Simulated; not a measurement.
Computed with an electronic-structure code on PBE0-D4/def2-TZVP structures; ΔE is electronic, products minus reactants. CBS: MP2 limit from def2 TZ/QZ plus the TZ coupled-cluster correction, frozen cores. DFT in def2-TZVPP. B3LYP here is the variant with VWN-RPA as its local correlation; programs differ in this. HSE06 is defined as in plane-wave codes. One conformer a species, not always the lowest.

Consider the formal exchange of groups at a C–C bond: `FC[C@@]1(F)O[C@H]1F` + `CC(F)C(F)F` → `CC(F)C(F)(F)CF` + `F[C@@H]1O[C@H]1F`.

| level | ΔE (kJ/mol) | difference from CCSD(T)/CBS |
| --- | --- | --- |
| LDA (SPW92) | -4.3 | -1.1 |
| PBE-D4 | -0.9 | 2.3 |
| revPBE-D4 | -0.6 | 2.6 |
| BLYP-D4 | -0.8 | 2.4 |
| r2SCAN-D4 | -3.5 | -0.3 |
| B97M-V | -3.6 | -0.4 |
| PBE0-D4 | -1.3 | 1.9 |
| B3LYP-D4 | -1.3 | 1.9 |
| r2SCAN0-D4 | -3.1 | 0.1 |
| HSE06-D4 | -1.1 | 2.1 |
| CAM-B3LYP-D4 | -2.7 | 0.5 |
| ωB97X-V | -3.4 | -0.2 |
| ωB97M-V | -3.8 | -0.6 |
| B2PLYP | -1.0 | 2.2 |
| PBE-QIDH | -1.6 | 1.6 |
| PBE | 0.2 | 3.4 |
| revPBE | 2.5 | 5.7 |
| BLYP | 1.3 | 4.5 |
| r2SCAN | -3.1 | 0.1 |
| PBE0 | -0.3 | 2.9 |
| r2SCANh | -2.9 | 0.3 |
| r2SCAN0 | -2.7 | 0.5 |
| BHLYP | -0.7 | 2.5 |
| CAM-B3LYP | -1.7 | 1.5 |
| LC-ωPBE | -1.8 | 1.4 |
| RPA@PBE/def2-TZVPP | -3.5 | -0.3 |
| HF/def2-SVP | -2.3 | 0.9 |
| MP2/def2-SVP | -6.2 | -3.0 |
| CCSD/def2-SVP | -6.4 | -3.2 |
| CCSD(T)/def2-SVP | -6.8 | -3.6 |
| HF/def2-TZVPP | 0.9 | 4.1 |
| MP2/def2-TZVPP | -2.3 | 0.9 |
| SCS-MP2/def2-TZVPP | -1.6 | 1.6 |
| CCSD/def2-TZVPP | -2.5 | 0.7 |
| CCSD(T)/def2-TZVPP | -3.0 | 0.2 |
| HF/def2-QZVPP | 1.1 | 4.3 |
| MP2/def2-QZVPP | -2.3 | 0.9 |
| HF/CBS(def2) | 1.1 | 4.3 |
| MP2/CBS(def2) | -2.5 | 0.7 |
| CCSD/CBS(def2) | -2.7 | 0.5 |
| CCSD(T)/CBS | -3.2 | 0 |

Largest T1 diagnostic among the species: 0.013.

Leaving LDA and LC-ωPBE aside and taking each functional with its dispersion term where it has one, the values spread over 3.2 kJ/mol, from ωB97M-V to revPBE-D4. LDA lies −4.5 kJ/mol from PBE without D4. In def2-TZVPP, CCSD(T) changes the Hartree–Fock value by −3.8 kJ/mol (the triples alone add −0.5 kJ/mol) and MP2 changes it by −3.1 kJ/mol. At CCSD(T), def2-SVP lies −3.6 kJ/mol from the extrapolated value and def2-TZVPP +0.2 kJ/mol.

CCSD(T)/CBS has its own doubt, a few kJ/mol and more with outer-core shells, so smaller differences from it don't rank the levels.

Wall-clock times of runs on species here (7 to 14 atoms): revPBE-D4/def2-TZVPP single point (4 runs), 0.65 to 13 s each on 2 to 4 threads, plus one NVIDIA H100 GPU for one of the runs; r2SCAN-D4/def2-TZVPP single point (4 runs), 1.4 to 12 s each on 2 to 4 threads, plus one NVIDIA H100 GPU for one of the runs; CCSD(T)/def2-SVP single point (4 runs), 1.7 to 23 s each on 2 to 4 threads, plus one NVIDIA H100 GPU for one of the runs; CCSD(T)/def2-TZVPP single point (4 runs), 25 s to 7.5 min each on 2 to 4 threads, plus one NVIDIA H100 GPU for one of the runs. They ran on various AMD EPYC, Arm Neoverse and Intel Xeon processors. The hosts and some GPUs were shared, so the times are rough. The program was a development build.
